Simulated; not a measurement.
Species: C8H8Sn, SMILES `[CH]1=Cc2cccc[c]2[SnH2]1` with one electron removed (charge 1, multiplicity 2).

Give a relaxed geometry from PBE0-D3(BJ)/def2-SVP.

the end point of this relaxation (outside a Z-matrix the atoms follow the SMILES, hydrogens last).
Z-matrix (Å, degrees):
```
C
C 1 1.4255
C 2 1.3869 1 120.22
H 3 1.0947 2 119.45 1 179.96
H 2 1.0967 3 121.32 4 -0.03
C 1 1.4272 2 120.85 5 0.02
C 6 1.3759 1 119.62 2 179.95
H 7 1.0917 6 120.63 1 -179.98
H 6 1.0928 7 120.90 8 0.02
C 7 1.4116 8 119.78 6 -180.00
H 10 1.0936 7 119.15 8 0.01
C 10 1.4110 11 119.26 7 -180.00
C 12 1.3785 10 120.06 11 179.97
H 12 1.0924 13 121.30 1 -179.99
Sn 3 2.1662 4 129.89 2 -180.00
H 15 1.6948 3 112.99 4 -67.81
H 15 1.6948 16 117.00 3 -133.82
```
